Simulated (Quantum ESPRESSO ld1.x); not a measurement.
The table gives one normalised radial function P(r) = r R(r) (large component) of No85+ in [Ne] 3s2 3p5 (r in bohr). Method: Dirac Kohn-Sham, LDA (Slater exchange, Perdew-Zunger correlation), spin-unpolarised, spherical densities, point nucleus; open shells fill j = l - 1/2 first; computed with ld1.x of Quantum ESPRESSO 7.5.

r,P
0.0006107,0.0127
0.000841,0.0227
0.001158,0.0404
0.001595,0.0716
0.002214,0.1276
0.003049,0.2216
0.004199,0.3790
0.005782,0.6343
0.007963,1.0309
0.01105,1.6261
0.01522,2.3981
0.02096,3.2774
0.02887,4.0371
0.03976,4.3155
0.05475,3.8012
0.076,2.5346
0.1047,1.1811
0.1441,0.3339
0.1985,0.0475
0.2734,0.0026
0.3795,0.0000

Which n and l does it have? It may be an empty orbital.

Answer. n = 2, l = 1: the number of nodes gives n - l - 1 = 0, the rise at small r points to l (this Dirac orbital starts as r^gamma with gamma = sqrt((l + 1)^2 - (Z/c)^2) = 1.86; the j = 3/2 orbital of l + 1 starts with the same power, but with a smaller coefficient, and then steepens), and the extent must fit the shell. The curve is that of 2p3/2; the two j differ most near the nucleus, where j = l - 1/2 has the larger amplitude, and in heavy atoms j = l - 1/2 is also the more compact. 2p3/2: eigenvalue -29688 eV, 0 radial nodes, <r> = 0.0492 bohr, 90 % of the charge inside 0.0798 bohr.

The run behind this took 1.3 s of wall time on one thread (processor not recorded).
